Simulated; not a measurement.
Task: Name a neutral molecule of C, S, Si and H with HOMO–LUMO gap (PBE0/def2-TZVPP) between 6.50 and 6.80 eV and HOMO–LUMO gap (B3LYP/def2-TZVPP) between 5.95 and 6.25 eV (PBE0-D4/def2-TZVP geometry).

Result: `C=C(C)S[SiH3]` (6.64 eV, 6.20 eV); `C1[SiH2]S1` (6.60 eV, 6.12 eV); `SC1=C[SiH2]1` (6.51 eV, 6.05 eV); `C#CS[SiH3]` (6.64 eV, 6.21 eV); `S[SiH]1C=C1` (6.60 eV, 6.17 eV); `CC1[SiH2]S1` (6.56 eV, 6.10 eV). Other molecules can fit too; these were computed, each in one conformer that needn't be the lowest.

B3LYP here is the variant with VWN-RPA as its local correlation; programs differ in this.

Wall-clock times of runs on species here: PBE0-D4/def2-TZVP vibrational analysis (5 runs), 1.8 to 4.1 min each. They ran on 2 threads of various AMD EPYC, Arm Neoverse and Intel Xeon processors. Shared hosts; development build.
